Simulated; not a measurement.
Values are calculated unless marked as measured or tabulated.
All-electron atom: the niobium ion Nb4+ in [Kr] 4d1.

Level of theory: scalar-relativistic Kohn-Sham, PBE, spin-polarised, spherical densities, finite nucleus; open shells are filled with parallel spins first (spin-orbit coupling, left out, can overturn this in heavy ions); Fermi nuclear charge, rms radius 4.324 fm (a radial shooting solver on a logarithmic mesh with Libxc functionals).

Energy parts (hartree):
| part | energy |
|---|---|
| total | -3816.54781 |
| kinetic | 3929.73842 |
| electron-nucleus | -9131.50075 |
| Hartree | 1502.52750 |
| exchange-correlation | -117.31298 |

Orbitals (lengths in bohr, moments of r in powers of bohr; r(90%) holds 90 % of the orbital's charge):
| orbital | occ. | eigenvalue (hartree) | <1/r> | r(90%) | <r^2> |
|---|---|---|---|---|---|
| 1s up | 1 | -692.9066 | 42.40 | 0.0646 | 0.001757 |
| 1s down | 1 | -692.9068 | 42.40 | 0.0646 | 0.001757 |
| 2s up | 1 | -98.42378 | 9.526 | 0.244 | 0.02944 |
| 2s down | 1 | -98.41885 | 9.526 | 0.244 | 0.02944 |
| 2p up | 3 | -88.06954 | 9.272 | 0.224 | 0.02318 |
| 2p down | 3 | -88.06592 | 9.272 | 0.224 | 0.02318 |
| 3s up | 1 | -17.85659 | 3.254 | 0.655 | 0.2250 |
| 3s down | 1 | -17.85402 | 3.253 | 0.655 | 0.2250 |
| 3p up | 3 | -14.47198 | 3.092 | 0.674 | 0.2312 |
| 3p down | 3 | -14.46908 | 3.092 | 0.674 | 0.2312 |
| 3d up | 5 | -8.94230 | 2.857 | 0.693 | 0.2256 |
| 3d down | 5 | -8.93771 | 2.857 | 0.693 | 0.2255 |
| 4s up | 1 | -3.81558 | 1.193 | 1.65 | 1.460 |
| 4s down | 1 | -3.78571 | 1.197 | 1.64 | 1.453 |
| 4p up | 3 | -2.90998 | 1.068 | 1.84 | 1.783 |
| 4p down | 3 | -2.87682 | 1.071 | 1.84 | 1.776 |
| 4d up | 1 | -1.61233 | 0.8125 | 2.44 | 2.991 |
| 4d down | 0 | -1.57613 | 0.8133 | 2.44 | 2.996 |

The highest occupied level is 4d up at -43.874 eV. The spin density at the nucleus is -1.0696 e/bohr^3 (1s -0.0037, 2s -0.2374, 3s 0.1408, 4s -0.9693).

The calculation behind this took 0.17 s of wall time on one thread (processor not recorded).
